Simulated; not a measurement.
Results of a calculation; reference values are marked as such.
All-electron atom: the seaborgium ion Sg2+ in [Rn] 5f14 6d3 7s1. Level of theory: non-relativistic Kohn-Sham, PBE, spin-polarised, spherical densities, point nucleus; open shells are filled with parallel spins first (spin-orbit coupling, left out, can overturn this in heavy ions); relativity is left out, which matters for an element this heavy (a radial shooting solver on a logarithmic mesh with Libxc functionals).

Normalised radial functions P(r) = r R(r), r in bohr:

```
   r/bohr * 5f up, o 7s up (the largest magnitude, 1.17, reaches the edge; | marks zero, & curves that meet)
  0.00143                             &
  0.00197                             *o
 0.002691                             *o
 0.003706                             *o
 0.005063                             *o
 0.006973                             *o
 0.009526                             *o
  0.01312                             *o
  0.01792                             &
  0.02468                            o*
  0.03372                           o |*
  0.04643                           o |*
  0.06343                             o  *
  0.08735                             | o    *
   0.1193                             |  o       *
   0.1643                             o              *
   0.2245                         o   |             *
   0.3092                            o|  *
   0.4224               *             |   o
   0.5817  *                          |   o
   0.7947  *                      o   |
    1.094           *         o       |
    1.495                    *      o |
    2.059                          *  |         o
    2.813                            *|               o
    3.874                             *           o
    5.292                             *    o
    7.288                             *o
    9.956                             &
```

5f up: eigenvalue -62.180 eV, 1 radial node at r = 0.327 bohr, <r> = 0.817 bohr, 90 % of the charge inside 1.25 bohr. 7s up: eigenvalue -17.861 eV, 6 radial nodes at r = 0.0180, 0.0661, 0.160, 0.336, 0.688, 1.57 bohr, <r> = 3.17 bohr, 90 % of the charge inside 4.51 bohr.

Time and hardware: the calculation behind this took 0.28 s on one thread (processor not recorded).
